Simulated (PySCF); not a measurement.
# How methods differ on the ionisation energy of Rf⁸¹⁺

Rf⁸¹⁺ [Ar] 3d5 (6S) → Rf⁸²⁺ [Ar] 3d4 (5D), as a difference of total energies. All numbers are calculated (PySCF 2.14, the non-relativistic Hamiltonian (point nucleus), in an even-tempered Gaussian basis (16 s from 30 bohr⁻², ratio 2.5; 10 p from 38 bohr⁻², ratio 2.5; 7 d from 38 bohr⁻², ratio 2.5; 4 f from 140 bohr⁻², ratio 2.7; 3 g from 210 bohr⁻², ratio 2.7)). Correlated levels: outer shells: [Ne] frozen; virtual orbitals above 40 to 60 times the deepest correlated orbital energy dropped. The calculations carry no spin-orbit coupling.

```
                method  ionisation energy (eV)
                   UHF                 11228.3
                   LDA                 11220.2
                   PBE                 11220.0
                  PBE0                 11222.6
                r2SCAN                 11223.7
                  BP86                 11220.2
                  TPSS                 11218.4
    MP2 (outer shells)                 11227.5
SCS-MP2 (outer shells)                 11226.7
```

Spin-orbit coupling is strong in these open shells (close to jj coupling). The scalar numbers leave it out and a first-order estimate fails, so it can dominate the gap to the real levels.

All relativistic terms are absent from these numbers, so their closeness to the reference says little about the methods.

For comparison: 11180 ± 160 eV (theoretical estimate listed by NIST; NIST Atomic Spectra Database, ionization energies).
